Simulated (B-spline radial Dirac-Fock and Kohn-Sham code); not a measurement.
X-ray emission lines of Ra⁵⁺

System: the Ra⁵⁺ ion, configuration 1s2 2s2 2p6 3s2 3p6 3d10 4s2 4p6 4d10 4f14 5s2 5p6 5d10 6s2 6p3.

Input file task.json (cfg lists n, l and occupation; rrms is the nuclear radius in fm):

```json
{"items": [{
  "Z": 88,
  "q": 5,
  "cfg": [[1, 0, 2], [2, 0, 2], [2, 1, 6], [3, 0, 2], [3, 1, 6], [3, 2, 10], [4, 0, 2], [4, 1, 6], [4, 2, 10], [4, 3, 14], [5, 0, 2], [5, 1, 6], [5, 2, 10], [6, 0, 2], [6, 1, 3]],
  "A": 226,
  "rrms": 5.7211,
  "do": ["binding"]
}]}
```

Command: `python xray_run.py task.json out`

The computed values come from an atomic code on a B-spline grid: Dirac-Fock (average of configuration) total-energy differences with a finite nucleus, the Breit interaction including its frequency dependence, and self-energy and vacuum-polarisation corrections. A line energy is the difference of two single-hole energies; the list is a selection of electric-dipole transitions between resolved j subshells. Electron correlation is not included.

| line | energy (eV) | wavelength (Å) |
| --- | --- | --- |
| K-O3 | 103751.1 | 0.11950 |
| Kβ2' | 103025.1 | 0.12034 |
| Kβ2'' | 102845.9 | 0.12055 |
| Kβ1 | 100118.1 | 0.12384 |
| Kβ3 | 99419.8 | 0.12471 |
| Kα1 | 88465.0 | 0.14015 |
| Kα2 | 85425.6 | 0.14514 |
| Lγ4 | 19080.3 | 0.64980 |
| L2-P1 | 18458.2 | 0.67170 |
| Lγ6 | 18413.6 | 0.67333 |
| Lγ3 | 18354.3 | 0.67550 |
| L2-O1 | 18228.0 | 0.68019 |
